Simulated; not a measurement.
Reactions of BrH4NSeSi (`N[SiH]([SeH])Br`).

Gas-phase electronic energies from the program, PBE0-D4/def2-TZVP geometries. CCSD(T)/CBS is the MP2 limit (def2-TZVPP, def2-QZVPP) plus CCSD(T) − MP2 in def2-TZVPP, frozen cores. This one scheme is used for every species. Functionals use def2-TZVPP. For Br, Ge, Se, Ti outer-core shells are correlated without core-valence functions, which leaves a few kJ/mol of doubt a bond. Scalar relativity is left out up to krypton. One conformer a species, not always the lowest.

| reaction | MP2/CBS(def2) (eV) | ωB97X-V (eV) | HF/CBS(def2) (eV) | PBE-D4 (eV) | CCSD(T)/CBS(def2) (eV) |
| --- | --- | --- | --- | --- | --- |
| `N[SiH]([SeH])Br` + `[F][Ge][Br]` → `N[SiH](F)[SeH]` + `[Br][Ge][Br]` | -0.60 | -0.55 | -0.74 | -0.56 | -0.62 |
| `N[SiH]([SeH])Br` + `[F][Ti]([F])([F])[F]` → `[F][Ti]([F])([F])[SeH]` + `N[SiH](F)Br` | -0.17 | 0.00 | -0.16 | 0.02 | -0.16 |
| `N[SiH]([SeH])Br` + `C=NB[SiH3]` → `C=NB[SeH]` + `N[SiH]([SiH3])Br` | 0.07 | 0.03 | -0.03 | 0.05 | 0.06 |
| `N[SiH]([SeH])Br` + `BC` → `B[SeH]` + `C[SiH](N)Br` | -0.31 | -0.31 | -0.26 | -0.35 | -0.34 |
| `N[SiH]([SeH])Br` + `C[SiH](F)F` → `F[SiH](F)[SeH]` + `C[SiH](N)Br` | 0.13 | 0.10 | 0.09 | 0.10 | 0.11 |
| `N[SiH]([SeH])Br` + CH₄ → `C[SiH](N)Br` + H₂Se | 0.74 | 0.62 | 0.59 | 0.69 | 0.67 |

Largest T1 diagnostic: 0.023, for `[F][Ti]([F])([F])[F]`.

Wall-clock times of runs on species here (3 to 10 atoms): PBE-D4/def2-TZVPP single point (17 runs), 0.3 to 5 s each; PBE0-D4/def2-TZVP vibrational analysis (17 runs), 1.7 s to 3.7 min each. They ran on 2 to 4 threads of various AMD EPYC, Arm Neoverse and Intel Xeon processors (where recorded). Some hosts were shared, and the program was a development build.
